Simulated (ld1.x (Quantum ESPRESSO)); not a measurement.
**Scattering properties, PAW potential for uranium (U)**

U (Z = 92), PAW, made with ld1.x (Quantum ESPRESSO) 7.5 (PBE, scalar-relativistic). Core [Xe] 4f14 5d10, reference 5f4 6s2 6p6 6d0 7s2 7p0. Waves: 6s (bound): rcut 2.10, rcutus 2.35 bohr; 7s (bound): rcut 2.10, rcutus 2.35 bohr; 6p (bound): rcut 2.80, rcutus 3.15 bohr; 7p (bound, empty): rcut 2.80, rcutus 3.15 bohr; 6d (bound, empty): rcut 2.70, rcutus 3.50 bohr; 6d channel at 0.65 Ry: rcut 2.70, rcutus 3.50 bohr; 5f (bound): rcut 1.75, rcutus 1.95 bohr; 5f channel at 4.95 Ry: rcut 1.75, rcutus 1.95 bohr. Local part: all-electron potential smoothed inside 2.50 bohr (lloc = -1). Core correction: Bessel-smoothed model core, default radius (core density twice the valence density). Augmentation charge: BESSEL, radius 1.85 bohr.

The phase is arctan(r·u′/u) with u = r·R(r), unwrapped; energies in Ry, scanned from -5 to 5 Ry. A pole is an energy at which the radial function vanishes at the test radius. The pseudo phase is shifted by a multiple of π to meet the all-electron one at the reference energy, and phase errors are pseudo minus all-electron; the curves can meet again beyond the range given. Levels narrower than the energy grid can be missing from the lists of poles.

```
channel  radius (bohr)  reference energy (Ry)  poles, all-electron  poles, pseudo  unbroken range about the reference energy with phases within 0.05 rad  phase error 1 Ry above the reference energy (rad)
      p           3.80                  -0.08          -1.52, 1.96    -1.52, 1.80                                                            -3.0 to 2.7                                             -0.020
      d           3.80                  -0.12           0.34, 3.76     0.34, 4.01                                                              below 1.7                                             +0.000
      f           3.80                  -0.06          -0.01, 2.43    -0.01, 2.44                                                        the whole range                                             +0.013
```

The ghost test of this file was not conclusive. Its overlap operator is not positive definite in a basis up to 400 Ry (lowest eigenvalue s -0.04, p -0.19), so the file is unfit for use: the generalised eigenproblem breaks down once the basis is large enough, and its test numbers describe a broken file.

Phases in the p channel:

```json
{"E (Ry)": "-5.00", "all-electron": "1.447", "pseudo": "1.448"}
{"E (Ry)": "-4.48", "all-electron": "1.439", "pseudo": "1.440"}
{"E (Ry)": "-3.96", "all-electron": "1.430", "pseudo": "1.432"}
{"E (Ry)": "-3.44", "all-electron": "1.417", "pseudo": "1.423"}
{"E (Ry)": "-2.92", "all-electron": "1.400", "pseudo": "1.383"}
{"E (Ry)": "-2.40", "all-electron": "1.373", "pseudo": "1.368"}
{"E (Ry)": "-1.88", "all-electron": "1.302", "pseudo": "1.298"}
{"E (Ry)": "-1.36", "all-electron": "-1.723", "pseudo": "-1.724"}
{"E (Ry)": "-0.84", "all-electron": "-1.840", "pseudo": "-1.841"}
{"E (Ry)": "-0.32", "all-electron": "-1.996", "pseudo": "-1.997"}
{"E (Ry)": "0.20", "all-electron": "-2.642", "pseudo": "-2.647"}
{"E (Ry)": "0.72", "all-electron": "-4.232", "pseudo": "-4.255"}
{"E (Ry)": "1.24", "all-electron": "-4.570", "pseudo": "-4.588"}
{"E (Ry)": "1.76", "all-electron": "-4.683", "pseudo": "-4.705"}
{"E (Ry)": "2.28", "all-electron": "-4.752", "pseudo": "-4.783"}
{"E (Ry)": "2.80", "all-electron": "-4.817", "pseudo": "-4.872"}
{"E (Ry)": "3.32", "all-electron": "-4.912", "pseudo": "-5.050"}
{"E (Ry)": "3.84", "all-electron": "-5.173", "pseudo": "-5.982"}
{"E (Ry)": "4.36", "all-electron": "-6.842", "pseudo": "-7.423"}
{"E (Ry)": "4.88", "all-electron": "-7.582", "pseudo": "-7.659"}
```

Time and hardware: the calculation behind this took 5 s of wall time on one thread (processor not recorded).
